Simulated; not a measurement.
The same redistribution along the group Sc, Y.

Computed with an electronic-structure code on PBE0-D4/def2-TZVP structures; ΔE is electronic, products minus reactants. CCSD(T)/CBS adds triple-zeta CCSD(T) − MP2 to the extrapolated MP2 energy (def2 sets, frozen cores). DFT in def2-TZVPP. def2 core potentials past Kr. For Nb, Sc, Y outer-core shells are correlated without core-valence functions, which leaves a few kJ/mol of doubt a bond. Scalar relativity is left out up to krypton. Each species was taken in one conformer, which may not be the lowest.

| reaction | CCSD(T)/CBS(def2) (kcal/mol) |
| --- | --- |
| `[OH][Sc]([OH])[F]` + `[CH3][Nb](=[O])([OH])[OH]` → `[CH3][Sc]([OH])[OH]` + `[O]=[Nb]([OH])([OH])[F]` | ? |
| `[OH][Y]([OH])[F]` + `[CH3][Nb](=[O])([OH])[OH]` → `[CH3][Y]([OH])[OH]` + `[O]=[Nb]([OH])([OH])[F]` | 18.9 |

(1) Fill in the missing values. (An estimate is asked.)

Largest T1 diagnostic: 0.022, for `[O]=[Nb]([OH])([OH])[F]`.

## Answers

(1) The calculation gave: `[OH][Sc]([OH])[F]` + `[CH3][Nb](=[O])([OH])[OH]` → `[CH3][Sc]([OH])[OH]` + `[O]=[Nb]([OH])([OH])[F]`: +15.9 kcal/mol.

Wall-clock times of runs on species here (6 to 10 atoms): PBE0-D4/def2-TZVPP single point (6 runs), 1.4 to 3.3 s each; CCSD(T)/def2-TZVPP single point (6 runs), 50 s to 5.2 min each. They ran on 2 to 4 threads of Arm Neoverse V1 (where recorded). Some hosts were shared, and the program was a development build.
